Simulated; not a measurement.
Md12+, 89 electrons, occupied as [Xe] 4f14 5d9 5f7 6s2 6p3 (not the ground configuration). All-electron calculation, scalar-relativistic Kohn-Sham, LDA (Slater exchange, Perdew-Wang correlation), spin-polarised, spherical densities, finite nucleus; open shells are filled with parallel spins first (spin-orbit coupling, left out, can overturn this in heavy ions); Fermi nuclear charge, rms radius 5.89 fm (estimated from 0.836 A^(1/3) + 0.57 fm). Program: a radial shooting solver on a logarithmic mesh with Libxc functionals.

Unscreened Slater integrals over Kohn-Sham orbitals (eV). They are taken over the spin-up orbitals.

\begin{tabular}{lr}
integral & value \\ \hline
F0(6p,6p) & 19.481 \\
F2(6p,6p) & 10.767 \\
F0(6p,5f) & 22.240 \\
F2(6p,5f) & 9.7142 \\
G2(6p,5f) & 4.8577 \\
G4(6p,5f) & 3.9447 \\
F0(6p,6s) & 20.714 \\
G1(6p,6s) & 13.079 \\
F0(6p,5d) & 23.176 \\
F2(6p,5d) & 8.6275 \\
G1(6p,5d) & 2.4814 \\
G3(6p,5d) & 2.4843 \\
F0(5f,5f) & 28.675 \\
F2(5f,5f) & 14.842 \\
F4(5f,5f) & 9.9582 \\
F6(5f,5f) & 7.4206 \\
F0(5f,6s) & 24.587 \\
G3(5f,6s) & 6.6498 \\
F0(5f,5d) & 31.173 \\
F2(5f,5d) & 15.879 \\
F4(5f,5d) & 10.618 \\
G1(5f,5d) & 19.600 \\
G3(5f,5d) & 12.344 \\
G5(5f,5d) & 8.9083 \\
F0(6s,6s) & 22.393 \\
F0(6s,5d) & 25.893 \\
G2(6s,5d) & 4.5947 \\
F0(5d,5d) & 34.586 \\
F2(5d,5d) & 18.340 \\
F4(5d,5d) & 12.581 \\
\end{tabular}

Derived for the open shells (J is the average intra-shell exchange parameter used in DFT+U). 5d: Racah B = F2/49 - 5 F4/441 = 0.2317 eV, C = 35 F4/441 = 0.9985 eV, C/B = 4.31, F4/F2 = 0.686, J = (F2 + F4)/14 = 2.209 eV. 5f: F4/F2 = 0.671, F6/F2 = 0.500, J = (286 F2 + 195 F4 + 250 F6)/6435 = 1.250 eV. 6p: J = F2/5 = 2.153 eV.

Run time: the calculation behind this took 0.3 s of wall time on one thread (processor not recorded).
